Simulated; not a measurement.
Harmonic frequencies (cm⁻¹) at PBE0-D4/def2-TZVP from the program: 23, 125, 142, 418, 423, 469, 621, 624, 846, 880, 884, 1197, 1261, 2163, 2164, 2167, 2342, 3803.

Each molecule was computed in one conformer, which needn't be the lowest.

Question: Which molecule is it?
A. `OC#[C][GeH3]`
B. `[OH][GeH]([SH])[SeH]`
C. `FC[S][AlH][F]`
D. `[GeH3][C]1=CO1`

Answer: A.

Wall-clock times of runs on species here: PBE0-D4/def2-TZVP vibrational analysis (4 runs), 89 s to 3 min each. They ran on 2 to 4 threads of various AMD EPYC and Arm Neoverse processors (where recorded). Some shared hosts; development build.
